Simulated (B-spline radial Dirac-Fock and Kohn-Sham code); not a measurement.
Model: ΔSCF Dirac-Fock with Breit, self-energy and vacuum polarisation, finite nucleus, configuration average. Program: a radial finite-basis atomic code. Free neutral atoms.

Q: Order these X-ray lines by photon energy, lowest first.
A. Hf Lβ4
B. Pt Lγ4
C. Ta Lγ3
D. Yb Lβ4
E. Br Kα2
F. Hg Lα2

A: D (8317.3 eV), A (8909.7 eV), F (9896.8 eV), C (11279.5 eV), E (11876.2 eV), B (13833.9 eV).

Q: Order these X-ray lines by photon energy, lowest first.
A. At Kβ3
B. Es Kα1
C. Lr Kα1
D. Fr Kβ2'
E. Th Kβ2''
F. Am Kα1

A: A (91718.0 eV), D (100282.9 eV), F (106460.0 eV), E (108464.8 eV), B (118009.8 eV), C (130599.2 eV).

Values without a named source are computed, but for edge energies of neutral atoms, which are taken from tables.
